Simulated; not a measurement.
Consider the formal exchange of groups at the Si–N bond: `N=C[SiH2]N` + `N[SiH3]` → `N=C[SiH2][SiH2]N` + NH₃.

Program: an electronic-structure code. Geometries: PBE0-D4/def2-TZVP. ΔE: electronic, gas phase. CBS: MP2 limit from def2 TZ/QZ plus the TZ coupled-cluster correction, frozen cores. This one scheme is used for every species. DFT in def2-TZVPP. B3LYP here is the variant with VWN-RPA as its local correlation; programs differ in this. Each species was taken in one conformer, which may not be the lowest.

```tsv
level	ΔE (eV)
PBE	0.27
B3LYP	0.49
```

What does CCSD(T)/CBS give? (Best estimate.)

The program gave: +0.41 eV. The listed levels differ from it by -0.14, 0.08 eV.

Largest T1 diagnostic among the species: 0.013.

The D4 term adds −0.09 eV with B3LYP and −0.05 eV with PBE0; it sums over pairs of atoms, weighted by their polarisabilities, and B3LYP, whose exchange is more repulsive, gets the larger term. From PBE to PBE0 (25 % exact exchange), in def2-TZVPP and without D4, ΔE moves by +0.06 eV. In def2-TZVPP, CCSD(T) changes the Hartree–Fock value by −0.28 eV (the triples alone add −0.04 eV) and MP2 changes it by −0.21 eV.

CCSD(T)/CBS has its own doubt, a few kJ/mol and more with outer-core shells, so smaller differences from it don't rank the levels.

Wall times of runs on species here (4 to 13 atoms): PBE0-D4/def2-TZVPP single point (4 runs), 0.46 to 3.9 s each; CCSD(T)/def2-TZVPP single point (4 runs), 1.6 s to 3.9 min each. They ran on 2 to 4 threads of various AMD EPYC and Arm Neoverse processors. The hosts were shared, so the times are rough. The program was a development build.
